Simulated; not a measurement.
Rb (SMILES [Rb]), doublet (core potentials on Rb).

Here is a job for the program.
Input:
```yaml
crystal:
  periodic: [false, false, false]
  atoms:
    - {symbol: Rb, position_ang: [0.00000000, 0.00000000, 0.00000000]}
basis:
  gaussian:
    orbitals: def2-QZVP.json
hamiltonian:
  xc: pbe
magnetization: {spin_polarized: true, initial_magnetization: 1}
```
The basis file holds def2-QZVP in the JSON format of the Basis Set Exchange.

Problem. Estimate the total energy that PBE/def2-QZVP returns for this input.

Solution. -24.082557 Ha

Problem. Estimate the <S^2> that PBE/def2-QZVP returns for this input.

Solution. 0.750

Problem. Estimate the number of basis functions that PBE/def2-QZVP returns for this input.

Solution. 49
